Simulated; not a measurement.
Mulliken charges of C2H2F4O (`FCOC(F)(F)F`) from ωB97M-V/def2-TZVPP (PBE0-D4/def2-TZVP geometry).

| atom | x (Å) | y (Å) | z (Å) | charge (e) |
| --- | --- | --- | --- | --- |
| F1 | -1.664 | 0.986 | -0.625 | -0.198 |
| C2 | -0.785 | -0.011 | -0.909 | 0.129 |
| O3 | -0.370 | -0.640 | 0.269 | -0.245 |
| C4 | 0.699 | -0.109 | 0.901 | 0.542 |
| F5 | 1.803 | -0.170 | 0.146 | -0.170 |
| F6 | 0.522 | 1.169 | 1.227 | -0.154 |
| F7 | 0.904 | -0.808 | 2.001 | -0.146 |
| H8 | -1.299 | -0.775 | -1.491 | 0.122 |
| H9 | 0.063 | 0.416 | -1.450 | 0.121 |

Question: By hand: the dipole of these point charges (1 e Å = 4.8032 D).

Answer: Σ q r = (0.028, -0.176, -0.434) e Å, of length 0.469 e Å = 2.25 D.

Question: How does the dipole of the full density compare? (Estimate.)

Answer: The calculation gave: (0.010, -0.140, -0.398) e Å, 2.03 D; the point charges give 1.11 times that, at 3° from its direction.

Point charges leave out the atoms' own dipoles, such as those of lone pairs, and Mulliken's split depends on the basis, so the close match here is no proof of good charges.

Wall-clock times of runs on this molecule (9 atoms): PBE0-D4/def2-TZVPP single point, 1.2 s; wB97M-V/def2-TZVPP single point, 3.8 s; PBE0-D4/def2-TZVP relaxation, 16 s. They ran on 4 threads of AMD EPYC 9R45. The hosts were shared, so the times are rough. The program was a development build.
